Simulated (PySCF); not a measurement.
Isomers of C7H13FO2, from PBE0-D3(BJ)/def2-SVP geometry optimisation, gas phase in PySCF 2.14.0. One conformer each, no zero-point energy, no frequencies.

Question: Which is lower in electronic energy at this level?
A. `[CH3:1][CH2:2][C@@H:3]1[CH2:4][O:5][CH2:6][C@@H:7]([CH2:8][F:9])[O:10]1` with C1–C2–C3–C4 -178°, C6–C7–C8–F9 -65°, C2–C3–C4–O5 -174°, C3–C4–O5–C6 60°, C4–O5–C6–C7 -59°, O5–C6–C7–C8 -72°: A = 2115, B = 892.9, C = 700.9 MHz, dipole 1.82 D
B. `[CH3:1][CH2:2][CH2:3][C@@H:4]1[O:5][CH2:6][CH2:7][O:8][C@@H:9]1[F:10]` with C1–C2–C3–C4 177°, C2–C3–C4–O5 -59°, C3–C4–O5–C6 180°, C4–O5–C6–C7 58°, O5–C6–C7–O8 -57°, C6–C7–O8–C9 55°: A = 2604, B = 789.1, C = 668.4 MHz, dipole 1.63 D

Answer: B. That is `CCC[C@@H]1OCCO[C@@H]1F`, 8.5 kcal/mol below the other.

| SMILES | mapped SMILES | E (Eh) | relative (kcal/mol) | relative (kJ/mol) | dipole (D) |
| --- | --- | --- | --- | --- | --- |
| CCC[C@@H]1OCCO[C@@H]1F | [CH3:1][CH2:2][CH2:3][C@@H:4]1[O:5][CH2:6][CH2:7][O:8][C@@H:9]1[F:10] | -523.90286 | 0.0 | 0.0 | 1.63 |
| CC[C@@H]1COC[C@@H](CF)O1 | [CH3:1][CH2:2][C@@H:3]1[CH2:4][O:5][CH2:6][C@@H:7]([CH2:8][F:9])[O:10]1 | -523.88925 | 8.5 | 35.7 | 1.82 |

Of two timed runs behind this (PBE0-D3(BJ)/def2-SVP geometry optimisation; inputs of 23 atoms), the shorter took 3.6 min of wall time and the longer 5.2 min, on one thread of Arm Neoverse N1 (where recorded). Some hosts were shared with other jobs.
